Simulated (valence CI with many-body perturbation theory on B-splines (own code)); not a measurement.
## Which ion has this spectrum?

A relativistic CI+MBPT calculation for an atom or ion with 14 electrons gives these levels (× 10³ cm⁻¹):

```tsv
J	Parity	E	g
0	even	0.00	
1	even	18557	1.47
2	even	18658	1.13
2	odd	21100	1.45
1	odd	21363	1.02
2	odd	21395	0.75
1	odd	22113	0.91
1	even	24007	0.46
2	even	24112	1.08
2	odd	25230	1.26
3	odd	25267	1.08
3	even	27784	1.31
2	even	27982	1.03
2	even	37342	1.30
```

The energies are calculated, and their last digits are not significant.

**Question.** Which is it?
A. Db91+
B. Hs94+
C. Sg92+
D. Bh93+

**Answer.** D. Bh93+, ground level (3s^2 3p1/2^2) J=0.

Time and hardware: the calculation behind this needed 97 s of wall time on one thread of Arm Neoverse V2. The host was shared with other jobs.
